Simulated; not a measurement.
Reactions of CH5BClFSi (`B[SiH2]C(F)Cl`).

Isolated molecules relaxed with PBE0-D4/def2-TZVP; ΔE leaves out vibrations. CCSD(T)/CBS is the MP2 limit (def2-TZVPP, def2-QZVPP) plus CCSD(T) − MP2 in def2-TZVPP, frozen cores. This one scheme is used for every species. Double bonds are as drawn, so ΔE can hold a change between cis and trans. For Br, Ga, Ge outer-core shells are correlated without core-valence functions, which leaves a few kJ/mol of doubt a bond. Scalar relativity is left out up to krypton. One conformer a species, not always the lowest. Close contacts that the SMILES don't draw, and that count in the energies: Br···B 2.29 Å in `[SiH3]BCBr`; H···B 1.28 Å in `B[SiH2]CB[SiH3]`.

(1) Order these by ΔE at CCSD(T)/CBS, lowest first. (Best estimate.)
A. `B[SiH2]C(F)Cl` + CH₃OH → `B[SiH2]OC` + `FCCl`
B. `B[SiH2]C(F)Cl` + `N[SiH](O)F` → `B[SiH2][SiH](N)F` + `OC(F)Cl`
C. `B[SiH2]C(F)Cl` + `[BH2][Ga]([OH])[F]` → `O[SiH2]C(F)Cl` + `[BH2][Ga]([BH2])[F]`
D. `B[SiH2]C(F)Cl` + `CO[SiH2][GeH3]` → `C[SiH2]C(F)Cl` + `BO[SiH2][GeH3]`
E. `B[SiH2]C(F)Cl` + `BO[CH2][GeH3]` → `B[SiH2][CH2][GeH3]` + `BOC(F)Cl`
F. `B[SiH2]C(F)Cl` + `C/C(S)=C/O` → `B/C=C(\C)S` + `O[SiH2]C(F)Cl`
G. `B[SiH2]C(F)Cl` + `[SiH3]BCBr` → `B[SiH2]CB[SiH3]` + `FC(Cl)Br`

Largest T1 diagnostic: 0.014, for `B[SiH2]CB[SiH3]`.

## Answers

(1) D (-265.3 kJ/mol), F (-223.6 kJ/mol), A (-105.0 kJ/mol), E (-73.1 kJ/mol), G (-47.7 kJ/mol), C (-27.4 kJ/mol), B (+133.8 kJ/mol).

Wall times of runs on species here (5 to 15 atoms): PBE0-D4/def2-TZVPP single point (21 runs), 0.6 to 6 s each on 2 to 4 threads; CCSD(T)/def2-TZVPP single point (21 runs), 2.4 s to 5.8 min each on 2 to 4 threads, plus one NVIDIA H100 GPU for one of the runs. They ran on various AMD EPYC, Arm Neoverse and Intel Xeon processors (where recorded). Some hosts and some GPUs were shared, so the times are rough. The program was a development build.
